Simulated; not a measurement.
A set of 12 reactions (ligand exchange), with CCSD(T)/CBS values in kJ/mol:

```
                                                                   reaction      ΔE
                                  `CBCN` + `NC=[Se]` → `CBNC=[Se]` + CH₃NH₂  -119.3
                    `[GaH2][O][SbH2]` + H₂Se → `[GaH2][SeH]` + `[OH][SbH2]`   -38.3
         `BC(=C)C[SiH3]` + `[OH][AlH][OH]` → `B[O][AlH][OH]` + `C=CC[SiH3]`  -118.4
         `NC(S)N[SiH3]` + `[NH2][Ge][OH]` → `[NH2][Ge][O][SiH3]` + `NC(N)S`   -57.1
                            `F[BH][GeH2][SH]` + HBr → `FBBr` + `[SH][GeH3]`   -99.8
                `[CH3][GeH2][CH2]Cl` + `OC=S` → `[CH3][GeH2][O]C=S` + `CCl`   -54.9
                            `[OH][AlH][Cl]` + CH₃SH → `C[S][AlH][Cl]` + H₂O    29.0
  `[F][GeH]([Cl])[GeH3]` + `N[SiH3]` → `[SiH3][NH][GeH3]` + `[F][GeH2][Cl]`    23.8
`[SiH3]/C=C1\C[Se]1` + `N[Si](N)(O)O` → `N[Si](N)(O)O[SiH3]` + `C=C1C[Se]1`   -95.5
                  `C[S][Al]([Cl])[Cl]` + HCl → `[Cl][Al]([Cl])[Cl]` + CH₃SH   -45.8
            `CBNC=[Se]` + `[SiH3]N[SiH3]` → `CBN([SiH3])[SiH3]` + `NC=[Se]`     2.3
           `[F][GeH]([Cl])[GeH3]` + `NBS` → `NB[S][GeH3]` + `[F][GeH2][Cl]`   -11.9
```

Isolated molecules relaxed with PBE0-D4/def2-TZVP; ΔE leaves out vibrations. CCSD(T)/CBS adds triple-zeta CCSD(T) − MP2 to the extrapolated MP2 energy (def2 sets, frozen cores). This one scheme is used for every species. DFT in def2-TZVPP. B3LYP here is the variant with VWN-RPA as its local correlation; programs differ in this. def2 core potentials past Kr. For Br, Ga, Ge, Sb, Se outer-core shells are correlated without core-valence functions, which leaves a few kJ/mol of doubt a bond. Scalar relativity is left out up to krypton. Each species was taken in one conformer, which may not be the lowest.

Question: Give the mean, mean absolute and largest difference (level minus CCSD(T)/CBS, kJ/mol) for: PBE-D4, B3LYP-D4, ωB97M-V, B2PLYP, PBE, r2SCAN, B3LYP, MP2/def2-TZVPP, CCSD/def2-TZVPP, CCSD(T)/def2-TZVPP, HF/def2-QZVPP, HF/CBS(def2), MP2/CBS(def2), CCSD/CBS(def2). (Best estimate.)

Answer: the program gave:
```tsv
level	mean	mean absolute	largest
PBE-D4	4.5	7.5	15.0
B3LYP-D4	0.7	3.6	6.6
ωB97M-V	0.3	2.8	8.6
B2PLYP	-0.8	3.9	10.5
PBE	4.1	6.3	15.9
r2SCAN	0.3	3.9	8.7
B3LYP	0.1	5.9	12.7
MP2/def2-TZVPP	-1.2	3.2	-7.1
CCSD/def2-TZVPP	-1.1	3.2	8.2
CCSD(T)/def2-TZVPP	-0.4	2.1	5.1
HF/def2-QZVPP	-9.0	14.0	-23.6
HF/CBS(def2)	-9.0	14.1	-23.8
MP2/CBS(def2)	-0.8	2.1	-6.7
CCSD/CBS(def2)	-0.6	1.8	-3.7
```

The largest T1 diagnostic in the set is 0.018, for `OC=S` (customary mark 0.02).

CCSD(T)/CBS is a level of theory with its own doubt, and the functionals carry their triple-zeta basis error, so these figures describe this set and don't rank the functionals.

Wall times of runs on species here (2 to 15 atoms): PBE-D4/def2-TZVPP single point (43 runs), 0.25 to 11 s each on 2 to 4 threads, plus one NVIDIA H100 GPU for 2 of the runs; B97M-V/def2-TZVPP single point (39 runs), 0.55 to 26 s each on 2 to 4 threads, plus one NVIDIA H100 GPU for one of the runs; CCSD(T)/def2-QZVPP single point (13 runs), 0.95 s to 3.2 min each on 2 to 4 threads, plus one NVIDIA H100 GPU for 2 of the runs; PBE0-D4/def2-TZVP vibrational analysis (39 runs), 0.8 s to 7.5 min each on 2 to 4 threads, plus one NVIDIA H100 GPU for one of the runs. They ran on various AMD EPYC, Arm Neoverse and Intel Xeon processors (where recorded). Some hosts and some GPUs were shared with other jobs. The program was a development build.
